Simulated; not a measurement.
nido-2,3-C2B4H8 (C₂H₈B₄). Charge 0, multiplicity 1. Geometry r2SCAN-D4/def2-SVP, basis def2-TZVP.

```xyz
14

C     0.333    1.387   -0.070
B    -0.580    0.693   -1.079
B     0.077   -0.772    1.173
B    -0.850   -0.922   -0.351
B     0.761   -0.271   -0.398
C     0.672    0.632    1.091
H     0.950    2.251   -0.341
H    -0.818    1.001   -2.212
H     0.382   -1.674    1.901
H    -1.326   -1.901   -0.849
H     1.749   -0.668   -0.944
H     1.541    0.933    1.685
H    -1.663    0.138   -0.545
H    -1.229   -0.828    0.940
```

```json
{"run": "A", "HOMO (eV)": "-6.63", "LUMO (eV)": "-1.41"}
{"run": "B", "HOMO (eV)": "-6.79", "LUMO (eV)": "-1.19"}
{"run": "C", "HOMO (eV)": "-7.25", "LUMO (eV)": "-0.84"}
{"run": "D", "HOMO (eV)": "-9.83", "LUMO (eV)": "1.69"}
{"run": "E", "HOMO (eV)": "-7.64", "LUMO (eV)": "-0.45"}
{"run": "F", "HOMO (eV)": "-9.74", "LUMO (eV)": "1.54"}
```

HSE06 is defined as in plane-wave codes, on full-range PBE exchange.

Question: The runs used HSE06, PBE, PBE0, r2SCAN, ωB97M-V, ωB97X-V. Estimate which is which.

Answer: A PBE (0 % exact exchange); B r2SCAN (0 % exact exchange); C HSE06 (range-separated); D ωB97X-V (range-separated); E PBE0 (25 % exact exchange); F ωB97M-V (range-separated). Exact exchange lowers occupied and raises empty levels; among semilocal functionals meta-GGAs tend to open the gap a little, and such runs are hard to tell apart. The gap grows from 5.21 eV (PBE) to 11.52 eV (ωB97X-V).

Cost: 6 timed runs behind this (inputs of 14 atoms) needed 2.3 to 12 s of wall time each (median 3.8 s), on 4 threads of Arm Neoverse V1. Of these: r2SCAN-D4/def2-TZVP single point, 4.4 s; wB97X-V/def2-TZVP single point, 8 s; wB97M-V/def2-TZVP single point, 12 s. Launch command: `dft run in.yaml --threads 4 --pin off --events-out ev --progress --plain --max-ram 4787MiB`. This isn't a like-for-like benchmark. The hosts were shared, and the program was a development build.
